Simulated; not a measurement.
All-electron atom: Ac+ in [Rn] 5f0.5 7s1 7p0.5 (fractional occupations, a model configuration). Method: scalar-relativistic Kohn-Sham, r2SCAN, spin-unpolarised, spherical densities, finite nucleus; meta-GGA in the generalised Kohn-Sham scheme; Fermi nuclear charge, rms radius 5.6697 fm; computed with a radial shooting solver on a logarithmic mesh with Libxc functionals.

Normalised radial functions P(r) = r R(r), r in bohr:

| r | 5p | 5d | 5f |
|---|---|---|---|
| 0.0007831 | 0.0030 | 0.0000 | 0.0000 |
| 0.001087 | 0.0051 | 0.0000 | 0.0000 |
| 0.001497 | 0.0086 | 0.0001 | 0.0000 |
| 0.002078 | 0.0145 | 0.0001 | 0.0000 |
| 0.002885 | 0.0244 | 0.0003 | 0.0000 |
| 0.004005 | 0.0407 | 0.0008 | 0.0000 |
| 0.005559 | 0.0669 | 0.0019 | 0.0000 |
| 0.007717 | 0.1074 | 0.0046 | 0.0000 |
| 0.01063 | 0.1648 | 0.0103 | 0.0001 |
| 0.01475 | 0.2417 | 0.0232 | 0.0003 |
| 0.02048 | 0.3249 | 0.0503 | 0.0009 |
| 0.02843 | 0.3786 | 0.1025 | 0.0029 |
| 0.03947 | 0.3368 | 0.1916 | 0.0083 |
| 0.05479 | 0.1295 | 0.3158 | 0.0224 |
| 0.07545 | -0.2181 | 0.4275 | 0.0535 |
| 0.1047 | -0.5099 | 0.4207 | 0.1152 |
| 0.1454 | -0.3714 | 0.1585 | 0.2095 |
| 0.2018 | 0.2717 | -0.3223 | 0.3045 |
| 0.2802 | 0.7609 | -0.6434 | 0.3211 |
| 0.389 | 0.2927 | -0.3455 | 0.1735 |
| 0.5357 | -0.7832 | 0.4577 | -0.1278 |
| 0.7436 | -1.3422 | 1.1136 | -0.4751 |
| 1.032 | -0.9487 | 1.0763 | -0.6940 |
| 1.433 | -0.3430 | 0.5969 | -0.7197 |
| 1.989 | -0.0623 | 0.1972 | -0.6011 |
| 2.739 | -0.0053 | 0.0376 | -0.4248 |
| 3.803 | -0.0001 | 0.0031 | -0.2583 |
| 5.279 | 0.0000 | 0.0001 | -0.1327 |
| 7.328 | 0.0000 | 0.0000 | -0.0514 |
| 10.17 | 0.0000 | 0.0000 | -0.0122 |
| 14.12 | 0.0000 | 0.0000 | -0.0015 |

5p: eigenvalue -184.00 eV, 3 radial nodes at r = 0.0623, 0.179, 0.426 bohr, <r> = 0.806 bohr, 90 % of the charge inside 1.15 bohr. 5d: eigenvalue -87.118 eV, 2 radial nodes at r = 0.163, 0.452 bohr, <r> = 0.963 bohr, 90 % of the charge inside 1.41 bohr. 5f: eigenvalue -5.218 eV, 1 radial node at r = 0.474 bohr, <r> = 2.00 bohr, 90 % of the charge inside 3.46 bohr.

The run behind this took 0.16 s of wall time on one thread (processor not recorded).
